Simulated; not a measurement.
The same molecule with X = F, Cl, Br. PBE0-D4/def2-TZVP geometries, multiplicity 1. Each molecule was computed in one conformer, which needn't be the lowest.

Scalar relativity is left out up to krypton.

| X | molecule | mean X–C bond length / Å | HOMO energy (PBE/def2-TZVPP) / eV | HOMO–LUMO gap (PBE0/def2-TZVPP) / eV | LUMO energy (PBE0/def2-TZVPP) / eV |
| --- | --- | --- | --- | --- | --- |
| F | `N=C(F)CO` | 1.337 | -6.87 | 8.60 | 0.13 |
| Cl | `N=C(Cl)CO` | 1.749 | -6.48 | 7.45 | -0.73 |

Q: Give the row for X = Br, `N=C(Br)CO`. (Estimate.)

A: the program gave:
```
 X     molecule  mean X–C bond length / Å  HOMO energy (PBE/def2-TZVPP) / eV  HOMO–LUMO gap (PBE0/def2-TZVPP) / eV  LUMO energy (PBE0/def2-TZVPP) / eV
Br  `N=C(Br)CO`                     1.922                              -6.52                                  7.39                               -0.81
```

From F to Br the mean X–C bond length rises at each step, by 0.585 Å in all; the HOMO energy (PBE/def2-TZVPP) isn't monotonic: highest at Cl, lowest at F; the HOMO–LUMO gap (PBE0/def2-TZVPP) falls at each step, by 1.21 eV in all; the LUMO energy (PBE0/def2-TZVPP) falls at each step, by 0.94 eV in all. Bonds lengthen as the atom grows down the group.

Spin–orbit coupling is left out; it splits and shifts lone-pair levels of the heavy atoms by tenths of an eV.

Positive LUMOs are unbound, so they and the gaps depend on the basis.

Wall times of runs on species here (9 atoms): PBE0-D4/def2-TZVPP single point (3 runs), 3.1 to 3.9 s each; PBE0-D4/def2-TZVP relaxation (3 runs), 28 to 37 s each; PBE0-D4/def2-TZVP vibrational analysis (3 runs), 2.3 to 2.9 min each. They ran on 2 to 4 threads of Arm Neoverse V1 or Arm Neoverse V2. The hosts were shared with other jobs. The program was a development build.
